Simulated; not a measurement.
Results of a calculation; reference values are marked as such.
Initial-state core-level shifts of the hassium ion Hs3+ when its valence configuration changes from [Rn] 5f14 6d4 7s1. Level of theory: Dirac Kohn-Sham, PBE, spin-unpolarised, spherical densities, finite nucleus; open shells fill j = l - 1/2 first; Fermi nuclear charge, rms radius 5.97 fm (estimated from 0.836 A^(1/3) + 0.57 fm) (a radial shooting solver on a logarithmic mesh with Libxc functionals). Shifts are changes of the shell-averaged eigenvalues in eV (positive: less bound); the change of the density at the nucleus, which sets a Mossbauer isomer shift, is in e/bohr^3, on a base of 2.46e+07.

| valence | 3s | 4s | 5p | 6p | density at nucleus |
|---|---|---|---|---|---|
| 5f14 6d5 | +2.129 | +2.111 | +2.096 | +1.874 | -1472 |
| 5f14 6d3.5 7s1 7p0.5 | -1.857 | -1.846 | -1.832 | -1.624 | +190 |
| 5f13 6d4 7s1 7p1 | -12.362 | -12.183 | -11.370 | -6.416 | +1027 |
| 5f12 6d6 7s1 | -18.282 | -17.928 | -16.254 | -6.890 | +1331 |
| 5f14 6d3 7s2 | -2.697 | -2.668 | -2.644 | -2.285 | +1617 |
| 5f13 6d5 7s1 | -9.033 | -8.873 | -8.095 | -3.490 | +656 |
| 5f13.5 6d5 7s0.5 | -3.389 | -3.324 | -2.959 | -0.799 | -443 |
| 5f13 6d4 7s2 | -11.341 | -11.156 | -10.350 | -5.465 | +2306 |
| 5f12 6d4 7s2 7p1 | -24.154 | -23.744 | -21.982 | -11.901 | +3530 |

Run times: 10 timed runs behind this needed 0.2 to 0.22 s of wall time each (median 0.21 s), on one thread (processor not recorded).
